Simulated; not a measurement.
Basis sets compared for dibenziodolium mesylate, `CS(=O)(=O)[O-].c1ccc2c(c1)[I+]c1ccccc1-2`. The state is a singlet with charge 0. Geometry PBE-D4/def2-SVP. The program on 2 threads of AMD EPYC 7R13 on a shared host and a share (18 GiB) of an NVIDIA H100 80GB HBM3; times are rough, and most runs start from earlier orbitals.

```csv
atom,x (Å),y (Å),z (Å)
C1,4.3713,-3.0491,0.7951
S2,2.7210,-2.6047,0.2116
O3,1.8323,-3.7609,0.5021
O4,2.3684,-1.3925,1.1600
O5,2.8437,-2.1462,-1.1964
H6,4.6999,-3.9208,0.1998
H7,5.0440,-2.1876,0.6336
H8,4.3036,-3.3099,1.8667
C9,-1.9674,-2.2157,1.0233
C10,-3.0685,-1.4075,0.6921
C11,-2.8787,-0.1060,0.2157
C12,-1.5773,0.4232,0.0631
C13,-0.5109,-0.4288,0.4232
C14,-0.6551,-1.7290,0.8937
I15,1.3986,0.4977,0.1410
C16,0.1128,2.0914,-0.5372
C17,0.5564,3.3293,-1.0112
C18,-0.3980,4.2786,-1.4107
C19,-1.7697,3.9773,-1.3283
C20,-2.1994,2.7336,-0.8516
C21,-1.2575,1.7632,-0.4455
H22,-2.1172,-3.2442,1.3839
H23,-4.0900,-1.8017,0.8000
H24,-3.7474,0.5145,-0.0493
H25,0.2128,-2.3654,1.1269
H26,1.6302,3.5646,-1.0760
H27,-0.0690,5.2583,-1.7885
H28,-2.5133,4.7248,-1.6425
H29,-3.2758,2.5134,-0.7948
```

In the def2 sets I takes a core potential; there is no spin–orbit coupling. Single mean-field runs in def2-TZVP are fitted with def2-universal-jkfit.

Binding counts from free atoms (C triplet, S triplet, O triplet, H doublet, I doublet) in the same basis, without a counterpoise term.

```
           level  functions  energy (Eh)  HOMO (eV)  LUMO (eV)  binding per atom (eV)  wall time
 PBE-D4/def2-SVP        323   -1421.8059      -5.39      -2.62                   5.02      6.5 s
PBE0-D4/def2-SVP        323   -1421.8784      -6.99      -1.85                   4.87        7 s
```

Question: Estimate the rows for PBE-D4/def2-TZVP (with forces), PBE0-D4/def2-TZVP.

Answer: 
| level | functions | energy (Eh) | HOMO (eV) | LUMO (eV) | binding per atom (eV) | wall time |
| --- | --- | --- | --- | --- | --- | --- |
| PBE-D4/def2-TZVP (with forces) | 649 | -1422.8157 | -5.75 | -2.76 | 5.01 | 7 s |
| PBE0-D4/def2-TZVP | 649 | -1422.8815 | -7.12 | -1.95 | 4.86 | 6 s |
